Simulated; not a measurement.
Reactions of C2H6ClFSi, SMILES `C[Si](C)(F)Cl`.

Program: an electronic-structure code. Geometries: PBE0-D4/def2-TZVP. ΔE: electronic, gas phase. CBS: MP2 limit from def2 TZ/QZ plus the TZ coupled-cluster correction, frozen cores. This one scheme is used for every species, atoms too. Functionals use def2-TZVPP. No spin–orbit coupling; open shells (•) take unrestricted orbitals. Spin–orbit coupling would lower the free atoms: a little for Cl. Bonds to Br, Se are less sure, by a few kJ/mol each and by 10 to 20 or more in all where they break to atoms, as the def2 sets lack core-valence functions. Scalar relativity is left out up to krypton. One conformer a species, not always the lowest.

```
                                                            reaction  CCSD(T)/CBS(def2) (kJ/mol)
                       `C[Si](C)(F)Cl` + H₂O → `C[Si](C)(O)Cl` + H–F                          42
                      `C[Si](C)(F)Cl` + HBr → `C[Si](F)(Cl)Br` + CH₄                         -92
                                  `C[Si](C)(F)Cl` → `CCl` + `C[Si]F`                         388
                          `C[Si](C)(F)Cl` + H₂ → `C[SiH](F)Cl` + CH₄                         -12
                  `C[Si](C)(F)Cl` + H₂Se → `C[Si](F)(Cl)[SeH]` + CH₄                         -59
`C[Si](C)(F)Cl` + `[SiH3][SiH2]S` → `CS[SiH2][SiH3]` + `C[SiH](F)Cl`                           ?
                                  `C[Si](C)(F)Cl` → `CF` + `C[Si]Cl`                           ?
                                `C[Si](C)(F)Cl` → Cl• + `C[Si](C)F`•                           ?
                       `C[Si](C)(F)Cl` + H₂S → `C[Si](C)(S)Cl` + H–F                          83
                       `C[Si](C)(F)Cl` + PH₃ → `C[Si](C)(P)Cl` + H–F                         126
```

Problem. Fill in the missing values. (Best estimate.)

Solution. The program gave: `C[Si](C)(F)Cl` + `[SiH3][SiH2]S` → `CS[SiH2][SiH3]` + `C[SiH](F)Cl`: +66.2 kJ/mol; `C[Si](C)(F)Cl` → `CF` + `C[Si]Cl`: +448.8 kJ/mol; `C[Si](C)(F)Cl` → Cl• + `C[Si](C)F`•: +509.3 kJ/mol.

Largest T1 diagnostic: 0.014, for `C[Si]F`.

Wall-clock times of runs on species here (2 to 13 atoms): PBE0-D4/def2-TZVPP single point (22 runs), 0.05 to 7.5 s each; PBE0-D4/def2-TZVP relaxation (22 runs), 0.15 to 57 s each; CCSD(T)/def2-TZVPP single point (22 runs), 0.1 s to 7.1 min each; PBE0-D4/def2-TZVP vibrational analysis (21 runs), 0.15 s to 5.4 min each. They ran on 2 to 4 threads of various AMD EPYC, Arm Neoverse and Intel Xeon processors (where recorded). Some hosts were shared with other jobs. The program was a development build.
